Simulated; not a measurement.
Dy3+, configuration [Kr] 4d10 4f9 5s2 5p5 6p1 (not the ground configuration). Method: scalar-relativistic Kohn-Sham, PBEsol, spin-unpolarised, spherical densities, finite nucleus; Fermi nuclear charge, rms radius 5.2218 fm; computed with a radial shooting solver on a logarithmic mesh with Libxc functionals.

Normalised radial functions P(r) = r R(r), r in bohr:

```
   r/bohr * 4p, o 4f (the largest magnitude, 1.56, reaches the edge; | marks zero, & curves that meet)
 0.002994                             &
 0.004057                             o*
 0.005499                             o*
 0.007453                             o*
  0.01002                             o *
  0.01358                             o   *
   0.0184                             o    *
  0.02494                             o       *
   0.0338                             o         *
  0.04581                             o          *
  0.06209                             o        *
  0.08415                             |o *
    0.114                      *      | o
   0.1546              *              |    o
   0.2095                *            |       o
   0.2839                             |*           o
   0.3847                             |                 o *
   0.5214                             |                   o      *
   0.7067                             |                 o *
   0.9577                             |        *    o
    1.288                             | *       o
    1.745                             *    o
    2.365                             * o
    3.205                             *o
    4.344                             &
    5.887                             &
    7.979                             &
    10.81                             &
```

4p: eigenvalue -331.33 eV, 2 radial nodes at r = 0.0920, 0.278 bohr, <r> = 0.561 bohr, 90 % of the charge inside 0.816 bohr. 4f: eigenvalue -41.764 eV, 0 radial nodes, <r> = 0.792 bohr, 90 % of the charge inside 1.34 bohr.

The calculation behind this took 0.17 s of wall time on one thread (processor not recorded).
